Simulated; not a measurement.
A set of 12 reactions (bond dissociation), with CCSD(T)/CBS values in kJ/mol:

| reaction | ΔE |
| --- | --- |
| `[CH3][AlH][GeH3]` → `[CH3][Al][GeH3]`• + H• | 366.0 |
| `N[SiH](N)S` → `[SH]`• + `N[SiH]N`• | 412.6 |
| `FB(S)Cl` → `S[B]Cl`• + F• | 692.5 |
| `C=C[Si@H](O)[Si@@H](O)Cl` → `O[SiH]Cl`• + `C=C[SiH]O`• | 334.2 |
| `N[SiH](N)[Ga]([F])[Cl]` → `[F][Ga][Cl]`• + `N[SiH]N`• | 324.6 |
| `C[O][GaH][OH]` → `C[O][GaH]`• + `[OH]`• | 476.4 |
| `COB(N)F` → `CO[B]N`• + F• | 718.9 |
| `N[SiH](N)[GeH3]` → `[GeH3]`• + `N[SiH]N`• | 328.3 |
| `F[SiH](F)O[SiH2]S` → `[SH]`• + `F[SiH](F)O[SiH2]`• | 404.1 |
| `C[N](C)[InH][Br]` → `[Br][InH]`• + `C[N]C`• | 285.8 |
| `F[SiH](S)[GeH3]` → `[GeH3]`• + `F[SiH]S`• | 328.7 |
| `FCO[SiH3]` → `[O]CF`• + `[SiH3]`• | 483.5 |

Program: an electronic-structure code. Geometries: PBE0-D4/def2-TZVP. ΔE: electronic, gas phase. CBS: MP2 limit from def2 TZ/QZ plus the TZ coupled-cluster correction, frozen cores. Small cases extrapolate CCSD(T) itself. Functionals use def2-TZVPP. B3LYP here is the variant with VWN-RPA as its local correlation; programs differ in this. Open shells (•) are unrestricted, without spin–orbit coupling. Spin–orbit coupling would lower the free atoms: a little for F. Elements past krypton have def2 core potentials. For Br, Ga, Ge, In outer-core shells are correlated without core-valence functions, so the limit isn't a true one: a few kJ/mol of doubt a bond, and 10 to 20 or more in all where bonds break to atoms. Scalar relativity is left out up to krypton. One conformer a species, not always the lowest.

**Question.** Give the mean, mean absolute and largest difference (level minus CCSD(T)/CBS, kJ/mol) for: PBE-D4, r2SCAN-D4, B3LYP-D4, ωB97X-V, r2SCAN, PBE0, HF/def2-TZVPP, MP2/def2-TZVPP, SCS-MP2/def2-TZVPP, CCSD/def2-TZVPP, CCSD(T)/def2-TZVPP, HF/def2-QZVPP, MP2/def2-QZVPP, SCS-MP2/def2-QZVPP. (An estimate is asked.)

**Answer.** The calculation gave: 
```
             level    mean  mean absolute  largest
            PBE-D4   -24.9           24.9    -55.0
         r2SCAN-D4   -31.6           31.6    -53.7
          B3LYP-D4   -27.7           27.7    -51.8
           ωB97X-V    -6.9            6.9    -21.0
            r2SCAN   -33.6           33.6    -56.9
              PBE0   -31.1           31.1    -51.0
     HF/def2-TZVPP  -126.2          126.2   -171.2
    MP2/def2-TZVPP     4.3           12.5     22.8
SCS-MP2/def2-TZVPP    -1.3            7.3     15.4
   CCSD/def2-TZVPP   -21.5           21.5    -29.3
CCSD(T)/def2-TZVPP   -13.8           13.8    -16.6
     HF/def2-QZVPP  -126.8          126.8   -170.4
    MP2/def2-QZVPP    12.0           16.2     32.9
SCS-MP2/def2-QZVPP     7.0            8.9     26.1
```

The largest T1 diagnostic in the set is 0.027, for `C=C[SiH]O`• (customary mark 0.045).

CCSD(T)/CBS is a level of theory with its own doubt, and the functionals carry their triple-zeta basis error, so these figures describe this set and don't rank the functionals.

Wall-clock times of runs on species here (2 to 14 atoms): PBE-D4/def2-TZVPP single point (29 runs), 0.6 to 4.1 s each on 2 to 4 threads, plus one NVIDIA H100 GPU for 3 of the runs; B3LYP-D4/def2-TZVPP single point (29 runs), 0.36 to 8 s each on 2 to 4 threads, plus one NVIDIA H100 GPU for 3 of the runs; wB97X-V/def2-TZVPP single point (29 runs), 0.86 to 14 s each on 2 to 4 threads, plus one NVIDIA H100 GPU for 3 of the runs; MP2/def2-QZVPP single point (22 runs), 3.9 to 32 s each on 2 to 4 threads, plus one NVIDIA H100 GPU for 3 of the runs; PBE0-D4/def2-TZVP relaxation (29 runs), 1.4 to 93 s each on 2 to 4 threads, plus one NVIDIA H100 GPU for 5 of the runs; PBE0-D4/def2-TZVP vibrational analysis (24 runs), 2.7 s to 4.1 min each on 2 to 4 threads, plus one NVIDIA H100 GPU for 3 of the runs. They ran on various AMD EPYC and Arm Neoverse processors (where recorded). Some hosts and some GPUs were shared, so the times are rough. The program was a development build.
